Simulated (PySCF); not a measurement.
H$_{2}$Zn (SMILES [ZnH2]), singlet, at a GFN2-xTB geometry (such geometries of metal compounds can be far from the true shape), with bond 3-1 at 2.0 times its length. The run is spin-restricted (closed shell); a broken-symmetry solution, which may lie lower for so stretched a bond, was not tried.

The PySCF input:
```python
from pyscf import gto, scf, dft

mol = gto.Mole()
mol.atom = '''
    Zn    0.000000    0.000000    0.000000
    H    -0.000000   -0.000000   -1.499257
    H     0.000000    0.000000    2.998514
'''
mol.basis = 'def2-sv(p)'
mol.charge = 0
mol.spin = 0
mol.verbose = 4
mol.build()

mf = dft.RKS(mol)
mf.xc = 'b3lyp'
mf.kernel()
mf.analyze()
```

Question: Estimate the total energy that B3LYP/def2-SV(P) in PySCF returns for this input.

Answer: -1780.2361 Eh

Question: Predict the number of basis functions from B3LYP/def2-SV(P).

Answer: 28

Question: What is the computed nuclear repulsion energy (B3LYP/def2-SV(P))?

Answer: 16.0008 Eh

Question: What HOMO-LUMO gap does B3LYP/def2-SV(P) give?

Answer: 3.06 eV

Question: What dipole moment does B3LYP/def2-SV(P) give?

Answer: 3.04 D

Question: Estimate the HOMO energy that B3LYP/def2-SV(P) returns for this input.

Answer: -5.83 eV
